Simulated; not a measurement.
Results of a calculation; reference values are marked as such.
Bk+, 96 electrons, occupied as [Xe] 4f14 5d10 5f9 6p6 7s1 7p2 (not the ground configuration). Level of theory: scalar-relativistic Kohn-Sham, LDA (Slater exchange, Perdew-Wang correlation), spin-polarised, spherical densities, point nucleus; open shells are filled with parallel spins first (spin-orbit coupling, left out, can overturn this in heavy ions) (a radial shooting solver on a logarithmic mesh with Libxc functionals).

Local quantities along the radius. ELF = 1/(1 + alpha^2) is the electron localisation function; alpha = (tau - tau_W)/tau_unif compares the Pauli kinetic energy density with that of the uniform gas (summed over spins). tau is taken from the large components.

r (bohr)	ELF	alpha
0.001609	0.999	0.02705
0.002216	0.999	0.03570
0.003051	0.997	0.05087
0.004235	0.993	0.08112
0.005833	0.979	0.1452
0.008097	0.915	0.3047
0.01115	0.680	0.6857
0.01548	0.372	1.300
0.02132	0.390	1.250
0.02959	0.659	0.7191
0.04075	0.737	0.5969
0.05612	0.484	1.032
0.0779	0.389	1.252
0.1073	0.680	0.6862
0.1489	0.528	0.9463
0.2051	0.362	1.327
0.2847	0.710	0.6392
0.3921	0.476	1.049
0.5443	0.403	1.216
0.7496	0.646	0.7405
1.032	0.407	1.207
1.433	0.423	1.168
1.973	0.309	1.495
2.739	0.183	2.115
3.772	0.695	0.6627
5.237	0.626	0.7724
7.212	0.150	2.378
10.01	0.003	19.25

On this mesh the ELF has minima near r = 0.018, 0.066, 0.17, 0.46, 1.2, 2.3 bohr, which separate the shells, and maxima near 0.041 (0.74), 0.13 (0.68), 0.28 (0.71), 0.75 (0.65), 1.7 (0.42), 4.4 (0.73).

Run time: the run behind this took 0.41 s on one thread (processor not recorded).
